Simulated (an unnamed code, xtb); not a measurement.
One start relaxed at several levels (xtb for GFN2-xTB, else the unnamed code in def2-TZVP with def2 ECPs; the unnamed code runs unrestricted): SnBr3 (intended: SMILES [Br][Sn]([Br])[Br]), every atom displaced at random, sigma 0.10 A.

```xyz
4

Sn    -0.0022     0.2243     0.6806
Br     1.4722    -1.8181     0.5659
Br    -2.4128    -0.3837    -0.6120
Br     0.9428     1.9776    -0.6347
```
Charge 0, spin multiplicity 2.

Bonds are judged by distance (1.2 times the sum of covalent radii, 1.32 for bridging hydrogen, 1.5 where pieces are held stiffly; atoms across a flat four-ring of two O, N, S or halogen bridges, and doubly bridged s-block atoms, are not joined).

The multiplicity alone is fixed; the levels may sit in different spatial states.

```
level     first stationary point  lowering from it (kcal/mol)  final structure  point group  Br–Sn bonds (Å)  lowest mode (cm⁻¹)  rough cost (core-s, shared machine)
--------  ----------------------  ---------------------------  ---------------  -----------  ---------------  ------------------  -----------------------------------
GFN2-xTB                 minimum                          0.0       same bonds          C3v            2.609                  47                                    -
PBE                      minimum                          0.0       same bonds          C3v            2.531                  57                                  200
PBE0                     minimum                          0.0       same bonds          C3v            2.493                  62                                  400
```

Spin–orbit coupling is left out, which matters for heavy atoms.
GFN2-xTB: This xTB method has no spin polarisation; the multiplicity only sets the occupations.
PBE, PBE0: At the end point <S²> = 0.75.
